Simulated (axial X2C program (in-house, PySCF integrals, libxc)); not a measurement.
# Photoelectron levels of RgF by EOM-IP-CCSD

Calculated with an in-house all-electron X2C program for linear molecules (integrals from PySCF): two-component X2C with atomic mean-field Coulomb and Gaunt terms, Gaussian nuclei, basis Rg dyall-cv3z, F dyall-av3z with contracted cores.

R = 2.185 Å (1.150 times 1.900 Å, the PBE0 minimum at charge 0 for the lowest determinant).

Vertical ionisation energies of RgF to the states of RgF⁺:

| Ω of RgF⁺ | vertical IE (eV) | above lowest (cm⁻¹) | ionised spinor | one-hole weight |
| --- | --- | --- | --- | --- |
| 3/2 | 12.031 | 0 | 52% Rg dπ, 28% F pπ, 17% Rg dδ | 0.91 |
| 5/2 | 12.223 | 1549 | 100% Rg dδ | 0.91 |

This point took 38 s on 1 thread of Arm Neoverse N1 (shared host).

Reference electrons by ω block (each with its −ω partner): 1/2: 32, 3/2: 18, 5/2: 8, 7/2: 2. 18 electrons of RgF correlated (inner shells frozen), 90 natural virtual spinors (a truncated set); levels can be off by some tenths of an eV. Roots sought by Ω: (1/2: 4, 3/2: 3, 5/2: 1); rows need 60 % one-particle weight and stop where some Ω has no more roots. Missing are any skipped roots, higher Ω and states of a further excitation; these come out far too high here and may in truth be low or lowest. T1 of the reference 0.037 (Lee–Taylor). Number of frozen shells: Rg 6 s, 5 p, 3 d, 2 f; F 1 s. Large amplitudes in the reference (orbital relaxation or multireference character) lower the reliability.
